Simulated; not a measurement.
Results at the PBE0-D4/def2-TZVP geometry: HOMO energy (PBE0/def2-TZVPP) -7.50 eV; size of the dipole moment (ωB97M-V/def2-TZVPP) 2.25 D; HOMO–LUMO gap (PBE0/def2-TZVPP) 6.27 eV.

Each molecule was computed in one conformer, which needn't be the lowest.

Problem. Which molecule gave them?
A. `[OH][In]([SH])[Br]`
B. `[OH][InH][SH]`
C. `C[O][In]([Cl])[Br]`
D. `[Cl][In]([Cl])[Cl]`

Solution. B. The others give `C[O][In]([Cl])[Br]`: -8.17, 1.44, 5.61; `[Cl][In]([Cl])[Cl]`: -9.46, 0.00, 6.57; `[OH][In]([SH])[Br]`: -8.03, 0.77, 5.86.

Wall times of runs on species here: PBE0-D4/def2-TZVP vibrational analysis (2 runs), 45 s to 2.2 min each. They ran on 2 threads of AMD EPYC 7R13 (where recorded), plus one NVIDIA H100 GPU for one of the runs. Some shared hosts and GPUs; development build.
